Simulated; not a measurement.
A geometry optimisation was started from the structure below. [Ga(Me)2]+, multiplicity 1.

```xyz
9

Ga    -0.0199     0.0257    -0.0129
C      1.5824     0.2085    -1.2946
H      2.2649    -0.6520    -1.1736
H      2.1047     1.1414    -1.0595
H      1.1865     0.2470    -2.2926
C     -1.5555    -0.2171     1.3003
H     -2.1139    -1.1467     1.0214
H     -2.2534     0.6379     1.1875
H     -1.1958    -0.2447     2.3241
```
Charge +1, spin multiplicity 1.

Problem. Does this structure survive relaxation with PBE/def2-TZVP, unrestricted as run, and what comes out?

Solution. After 6 energy evaluations the energy has fallen by 5.36 kcal/mol and the intended bonds are there, in a shape that is linear. The end point (D3d): not proven a minimum (small imaginary modes left: 16i cm⁻¹).

Final geometry:
```xyz
9

Ga    -0.0001     0.0002    -0.0001
C      1.4779     0.2001    -1.2088
H      2.1593    -0.6546    -1.0894
H      2.0088     1.1348    -0.9777
H      1.0983     0.2325    -2.2403
C     -1.4779    -0.2000     1.2088
H     -2.0181    -1.1268     0.9674
H     -2.1513     0.6625     1.1010
H     -1.0968    -0.2486     2.2391
```

No other multiplicity that converged ends lower. At the end point <S²> = 0.00. Bonds are judged by distance (1.2 times the sum of covalent radii, 1.32 for bridging hydrogen, 1.5 where pieces are held stiffly; atoms across a flat four-ring of two O, N, S or halogen bridges, and doubly bridged s-block atoms, are not joined).
